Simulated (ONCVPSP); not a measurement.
Hardness and transferability of assorted potentials

Generated with ld1.x 7.5 (TM, RRKJ, ultrasoft, PAW), atompaw 4.2 or ONCVPSP 4.0.1. The cutoff is in Ry: for ld1.x and atompaw files where the sum of valence levels is converged to 10 mRy in a Bessel basis, for ONCV files where the hardest occupied wave has 1 mHa per electron of residual kinetic energy. The error is the largest all-electron minus pseudo excitation energy over each file’s own test configurations (ionisations up to +4, promotions, holes and added fractions of an electron), all of which were solved. The labels leave out finer settings (local radius, basis sizes, second energies), which also bear on the numbers. Spin-polarised tests are not counted. The rows are a selection from randomly drawn settings: files with unsolved tests, undetermined cutoffs or missed reference levels are left out.

A true bound ghost makes a file unfit for plane-wave use even where its test errors are small: the radial tests pick states by their node count and pass the ghost by.

```csv
element,potential,cutoff (Ry),largest error (meV),bound ghosts
Li,"ONCV, LDA (Perdew-Wang 92), scalar-relativistic, rc 1.05/1.05 (sp), local smoothed, core correction no, reference 1s2 2s1, qcut 11.1/9.2, projectors 2/3",90,+620,none
Cl,"ONCV, PBE, scalar-relativistic, rc 0.65/0.70/0.65 (spd), local smoothed, core correction yes, reference 2s2 2p6 3s2 3p4, qcut 16.4/24.5/16.2, projectors 2/2/2",399,+16,none
Rb,"ONCV, LDA (Perdew-Zunger), scalar-relativistic, rc 2.65/1.65/2.00 (spd), local smoothed, core correction yes, reference 4s2 4p6 5s0.5, qcut 4.8/6/5.2, projectors 2/2/1",26,-0.9,none
Sr,"ONCV, PBEsol, scalar-relativistic, rc 2.35/1.70/1.70 (spd), local d, core correction yes, reference 4s2 4p6 5s2, qcut 5.5/5.3/6.1, projectors 3/1/0",23,-3.8,none
I,"ONCV, LDA (Perdew-Wang 92), scalar-relativistic, rc 1.10/1.40/1.10 (spd), local smoothed, core correction yes, reference 4s2 4p6 4d10 5s1.5 5p5.5, qcut 11.2/8.3/15.7, projectors 2/2/2",124,-17,none
Hf,"ONCV, LDA (Perdew-Wang 92), fully relativistic, rc 1.75/2.05/3.25 (spd), local smoothed, core correction no, reference 5s2 5p6 5d2 6s1.75, qcut 6.2/5.3/3.9, projectors 2/1/2",31,+574,none
Po,"ONCV, PBEsol, fully relativistic, rc 1.95/1.35/1.80 (spd), local smoothed, core correction no, reference 5p6 5d10 6s2 6p2, qcut 2.8/12.1/7.3, projectors 1/2/2",93,-15,s
```

Q: Fill in the row for Ra: ONCV, PBE, scalar-relativistic, rc 3.75/2.40/3.45 (spd), local smoothed, core correction yes, reference 6p6 7s2, qcut 1.3/3/2.8, projectors 2/2/1.

A: cutoff 37 Ry, largest error -135 meV, bound ghosts: s.

Time and hardware: 8 timed runs behind this needed 2.3 to 7.8 s of wall time each (median 5.1 s), on one thread (processor not recorded).
